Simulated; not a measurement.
Values are calculated unless marked as measured or tabulated.
Effect of the nuclear size on neutral rutherfordium, [Rn] 5f14 6d2 7s2. Level of theory: Dirac Kohn-Sham, BLYP, spin-unpolarised, spherical densities, finite nucleus; open shells fill j = l - 1/2 first; Fermi nuclear charge, rms radius 5.95 fm (a radial shooting solver on a logarithmic mesh with Libxc functionals). The rms radius is varied about that value; shifts are against it.

[
 {"rms radius (fm)": "5.0781", "total energy shift (eV)": "-330", "density at nucleus (e/bohr^3)": "1.942e+07", "1s1/2 shift (meV)": "-122000", "2s1/2 shift (meV)": "-23600", "6s1/2 shift (meV)": "-89.4", "6p1/2 shift (meV)": "-4.57", "7s1/2 shift (meV)": "-6.20", "6d3/2 shift (meV)": "3.95", "7p1/2 (empty) shift (meV)": "1.07"},
 {"rms radius (fm)": "5.6317", "total energy shift (eV)": "-123", "density at nucleus (e/bohr^3)": "1.794e+07", "1s1/2 shift (meV)": "-45400", "2s1/2 shift (meV)": "-8770", "6s1/2 shift (meV)": "-33.2", "6p1/2 shift (meV)": "-1.71", "7s1/2 shift (meV)": "-2.31", "6d3/2 shift (meV)": "1.47", "7p1/2 (empty) shift (meV)": "0.397"},
 {"rms radius (fm)": "5.9532", "total energy shift (eV)": "0", "density at nucleus (e/bohr^3)": "1.719e+07", "1s1/2 shift (meV)": "0.000", "2s1/2 shift (meV)": "0.000", "6s1/2 shift (meV)": "0.000", "6p1/2 shift (meV)": "0.000", "7s1/2 shift (meV)": "0.000", "6d3/2 shift (meV)": "0.000", "7p1/2 (empty) shift (meV)": "0.000"},
 {"rms radius (fm)": "6.4235", "total energy shift (eV)": "182", "density at nucleus (e/bohr^3)": "1.622e+07", "1s1/2 shift (meV)": "67500", "2s1/2 shift (meV)": "13000", "6s1/2 shift (meV)": "49.3", "6p1/2 shift (meV)": "2.56", "7s1/2 shift (meV)": "3.42", "6d3/2 shift (meV)": "-2.18", "7p1/2 (empty) shift (meV)": "-0.589"},
 {"rms radius (fm)": "7.0188", "total energy shift (eV)": "418", "density at nucleus (e/bohr^3)": "1.516e+07", "1s1/2 shift (meV)": "155000", "2s1/2 shift (meV)": "29800", "6s1/2 shift (meV)": "113", "6p1/2 shift (meV)": "5.89", "7s1/2 shift (meV)": "7.83", "6d3/2 shift (meV)": "-5.00", "7p1/2 (empty) shift (meV)": "-1.35"}
]

Slopes of the eigenvalues against <r^2> in GHz/fm^2, as finite differences over the two radii next to the reference (eigenvalue slopes, not the field-shift constants of lines): 1s1/2 2860000, 2s1/2 552000, 6s1/2 2090, 6p1/2 108, 7s1/2 145, 6d3/2 -92.5, 7p1/2 (empty) -25.0.

Timing: 5 timed runs behind this needed 0.33 to 0.36 s of wall time each (median 0.34 s), on one thread (processor not recorded).
